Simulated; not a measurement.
A nudged elastic band was laid between two geometries of F4H4NSTa (11 atoms, charge 0, multiplicity 1).

All numbers below come from RKS PBE-D4/def2-SVP.

```json
{
  "movable images": "5",
  "climbing image": "yes",
  "spring": "5.0 eV/Å²",
  "optimiser": "quadratic models (default)",
  "start path": "through a guess of the saddle point",
  "force threshold": "0.03 eV/Å",
  "iteration limit": "60",
  "end points": "relaxed"
}
```

Initial state:

```xyz
11
Properties=species:S:1:pos:R:3
Ta 0.121 0.018 0.164
N 2.094 0.385 0.082
H 2.653 0.752 0.860
H 2.708 0.139 -0.702
F 0.279 0.441 2.010
F 0.412 -0.921 -1.472
F -0.646 1.609 -0.481
F -1.514 -0.964 0.448
S 0.851 -2.551 1.227
H 0.672 -3.203 0.044
H 2.200 -2.483 1.043
```

Final state:

```xyz
11
Properties=species:S:1:pos:R:3
Ta -0.064 -0.448 0.317
N 2.265 -0.082 0.257
H 2.533 0.738 0.818
H 2.600 0.083 -0.703
F 0.195 0.126 2.109
F 0.306 -1.158 -1.412
F 0.097 1.351 -0.326
F -1.942 -0.541 0.258
S 0.543 -2.648 1.235
H 0.523 -3.304 0.041
H 2.775 -0.896 0.630
```

(1) What changes between the two ends?

(2) Give the energies along the band, and the barrier.

(3) What is the geometry of the highest image?

(4) What are the harmonic wavenumbers there?

The band took 20 iterations and about 11 core-minutes.

Results:

(1) Bonds broken: S9–H11. Bonds formed: N2–H11.

(2) The run converged. The highest image is number 2 of 0 to 6, 0.246 eV above the first end and 1.124 eV above the last; the last end lies 0.877 eV below the first. A vibrational analysis at the climbing image gives one clearly imaginary mode, 696i cm⁻¹: a first-order saddle point. The orbitals stay closed-shell, which can raise the energy where a bond breaks towards radicals; this wasn't checked here.

```
image  path coordinate (Å)  energy (eV)  S9–H11 (Å)  N2–H11 (Å)
    0                 0.00        0.000        1.36        3.03
    1                 0.71        0.058        1.37        2.34
    2                 1.41        0.246        1.56        1.50
    3                 1.85       -0.282        1.98        1.10
    4                 2.29       -0.670        2.32        1.04
    5                 2.73       -0.831        2.60        1.03
    6                 3.17       -0.877        2.90        1.03
```

(3) 
```xyz
11
Properties=species:S:1:pos:R:3
Ta 0.021 -0.125 0.182
N 2.135 -0.030 0.239
H 2.644 0.484 0.969
H 2.714 -0.126 -0.603
F 0.216 0.389 1.995
F 0.383 -0.936 -1.497
F -0.504 1.557 -0.473
F -1.686 -0.919 0.370
S 0.946 -2.520 1.229
H 1.017 -3.145 0.021
H 1.944 -1.407 0.790
```

(4) 696i, 88, 96, 138, 156, 185, 196, 201, 205, 255, 350, 457, 517, 553, 589, 594, 637, 660, 674, 677, 683, 1288, 1328, 1462, 2625, 3439, 3548 cm⁻¹.

Run time: 3 min on 4 threads of Arm Neoverse V2, with other jobs on the host, peak memory 0.21 GiB.
